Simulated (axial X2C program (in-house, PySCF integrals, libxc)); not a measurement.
**Spin–orbit effects down a group: molecules with Li, PBE0**

Computed with an in-house relativistic program for diatomic molecules, spin-free (one-electron X2C) or two-component (2c: spin–orbit coupling with atomic mean-field Coulomb and Gaunt terms, which also bring small scalar terms), in Dyall basis sets with cores contracted in-house; open shells are unrestricted.

Basis sets: Be dyall-cv3z, Ca dyall-cv3z, Li dyall-cv3z, Mg dyall-cv3z, Ra dyall-cv3z, Sr dyall-cv3z.

```tsv
molecule	spin-free state	Re (Å)	ωe (cm⁻¹)	De (eV)	2c state	Re 2c (Å)	ωe 2c (cm⁻¹)	De 2c (eV)
LiBe	M_S = 1/2, Λ = 0	2.579	345.5	0.51	Ω = 1/2	2.579	345.5	0.51
LiMg	M_S = 1/2, Λ = 0	3.082	200.1	0.27	Ω = 1/2	3.082	200.1	0.27
LiCa	M_S = 1/2, Λ = 0	3.411	199.7	0.38	Ω = 1/2	3.411	199.6	0.38
LiSr	M_S = 1/2, Λ = 0	3.602	178.8	0.35	Ω = 1/2	3.602	178.8	0.35
LiRa	M_S = 1/2, Λ = 0	3.885	155.8	0.30	Ω = 1/2	3.863	158.2	0.31
```

Question: Work out the shifts from the spin-free to the two-component result.

Answer: 

| molecule | 2c state | ΔRe (Å) | Δωe (cm⁻¹) | ΔDe (eV) |
| --- | --- | --- | --- | --- |
| LiBe | Ω = 1/2 | 0.000 | 0.0 | 0.00 |
| LiMg | Ω = 1/2 | 0.000 | 0.0 | 0.00 |
| LiCa | Ω = 1/2 | 0.000 | -0.1 | 0.00 |
| LiSr | Ω = 1/2 | 0.000 | 0.0 | 0.00 |
| LiRa | Ω = 1/2 | -0.022 | 2.4 | 0.01 |

Shifts of one unit in the last digit are rounding.

Each entry is the lowest single determinant of a limited PBE0 search at one distance. De goes to single-determinant-based atoms at the same level (for ions the charge split of lowest energy) and is withheld (n/a) where an atom does not fit its ground term or J level. Main or longest-lived isotopes.

Timing: 10 timed runs behind this (inputs of 2 atoms) needed 1.9 to 13 s of wall time each (median 2.7 s), on one thread of various Arm Neoverse processors. The hosts were shared with other jobs.
